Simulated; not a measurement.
Start from `F/C=C/C(F)(F)F` and change one atom or group to get `[F][GeH2][C](F)(F)F`.

PBE0-D4/def2-TZVP geometries, multiplicity 1.

Scalar relativity is left out up to krypton.

```csv
property,`F/C=C/C(F)(F)F`
size of the dipole moment (B3LYP/def2-TZVPP) / D,1.19
size of the dipole moment (ωB97M-V/def2-TZVPP) / D,1.21
LUMO energy (ωB97M-V/def2-TZVPP) / eV,1.54
size of the dipole moment (PBE/def2-TZVPP) / D,1.17
"ideal-gas entropy at 298 K and 1 bar (rigid rotor, harmonic PBE0-D4/def2-TZVP) / J/(mol·K)",338
LUMO energy (PBE0/def2-TZVPP) / eV,-0.68
```

(1) Give the same properties after the change, and the shifts. (Best estimate.)

## Answers

(1) Computed: 
```json
{"property": "size of the dipole moment (B3LYP/def2-TZVPP) / D", "`[F][GeH2][C](F)(F)F`": "2.38", "shift": "1.19"}
{"property": "size of the dipole moment (ωB97M-V/def2-TZVPP) / D", "`[F][GeH2][C](F)(F)F`": "2.42", "shift": "1.21"}
{"property": "LUMO energy (ωB97M-V/def2-TZVPP) / eV", "`[F][GeH2][C](F)(F)F`": "1.37", "shift": "-0.17"}
{"property": "size of the dipole moment (PBE/def2-TZVPP) / D", "`[F][GeH2][C](F)(F)F`": "2.14", "shift": "0.97"}
{"property": "ideal-gas entropy at 298 K and 1 bar (rigid rotor, harmonic PBE0-D4/def2-TZVP) / J/(mol·K)", "`[F][GeH2][C](F)(F)F`": "360", "shift": "22"}
{"property": "LUMO energy (PBE0/def2-TZVPP) / eV", "`[F][GeH2][C](F)(F)F`": "-0.53", "shift": "0.15"}
```

With PBE0 the HOMO falls by 0.96 eV and the LUMO rises by 0.15 eV, so the gap widens by about 1.11 eV. PBE moves the HOMO by -0.73 eV and ωB97M-V by -0.93 eV. The zero-point energy changes by -47.2 kJ/mol with -3 modes. Dipoles are sizes alone; their direction can turn. Modes under 60 cm⁻¹, often nearly free rotors, make the harmonic entropy too high.

B3LYP here is the variant with VWN-RPA as its local correlation; programs differ in this.

Positive LUMOs are unbound, so they and the gaps depend on the basis.

Wall-clock times of runs on species here (8 to 9 atoms): PBE0-D4/def2-TZVPP single point (2 runs), 2.8 to 5.5 s each on 2 to 4 threads; B97M-V/def2-TZVPP single point (2 runs), 7 to 11 s each on 2 to 4 threads; PBE0-D4/def2-TZVP relaxation (2 runs), 7.5 to 29 s each on 2 to 4 threads, plus one NVIDIA H100 GPU for one of the runs; PBE0-D4/def2-TZVP vibrational analysis (2 runs), 76 s to 2.3 min each on 2 to 4 threads, plus one NVIDIA H100 GPU for one of the runs. The processor was Arm Neoverse V1 (where recorded). Some hosts and some GPUs were shared with other jobs. The program was a development build.
